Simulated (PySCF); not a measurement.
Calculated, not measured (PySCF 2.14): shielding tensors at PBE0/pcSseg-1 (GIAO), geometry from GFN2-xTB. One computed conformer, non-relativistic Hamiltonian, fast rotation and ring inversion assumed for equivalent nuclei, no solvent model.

Shifts are taken against calculated references (same method and geometry level): ¹H (σ = 31.72 ppm) and ¹³C (σ = 186.93 ppm) vs TMS. Shifts are as computed. Against solution values, carbons near 30 ppm lie about +3 ppm off and those near 130 ppm about +5 ppm. Of 1211 compounds with measured shifts, 218 miss one by over three times the rms of a fit or turn the order of signals round; such compounds aren't used in these exercises. OH and NH positions are gas-phase values without hydrogen bonding to other molecules.

Question: Order these molecules by the shift of their most deshielded carbon-bound hydrogen, lowest δ first.
A. CCCO[SiH2]OC
B. C=Cc1ccpc(C=C)c1C
C. C#CC#C[Si](N)(N)O[SiH3]

Answer: C (1.28 ppm, hydrogen on a terminal alkyne carbon), A (3.96 ppm, hydrogen on an sp3 CH2 bonded to O), B (8.99 ppm, hydrogen on an aromatic CH).

Question: Order these molecules by the shift of their most deshielded carbon, lowest δ first.
A. C#CC#C[Si](N)(N)O[SiH3]
B. CC(C)O[Si@H](C)O
C. C=Cc1ccpc(C=C)c1C

Answer: B (66.0 ppm, sp3 CH bonded to O), A (93.1 ppm, alkyne carbon), C (178.6 ppm, substituted aromatic carbon).

Question: How many ¹³C and ¹H signals does each give (equivalence by symmetry and fast rotation, but not about amide C–N or C=N bonds)? `CCCO[SiH2]OC`, `CC(C)O[Si@H](C)O`, `C=Cc1ccpc(C=C)c1C`, `C#CC#C[Si](N)(N)O[SiH3]`

Answer: CCCO[SiH2]OC: 4 C, 5 H; CC(C)O[Si@H](C)O: 4 C, 6 H; C=Cc1ccpc(C=C)c1C: 10 C, 9 H; C#CC#C[Si](N)(N)O[SiH3]: 4 C, 3 H.

Timing: 4 timed runs behind this (PBE0/pcSseg-1 NMR shielding; inputs of 17 to 22 atoms) took 26 to 63 s of wall time each, on one thread of Arm Neoverse V2 (where recorded). Some hosts were shared with other jobs.
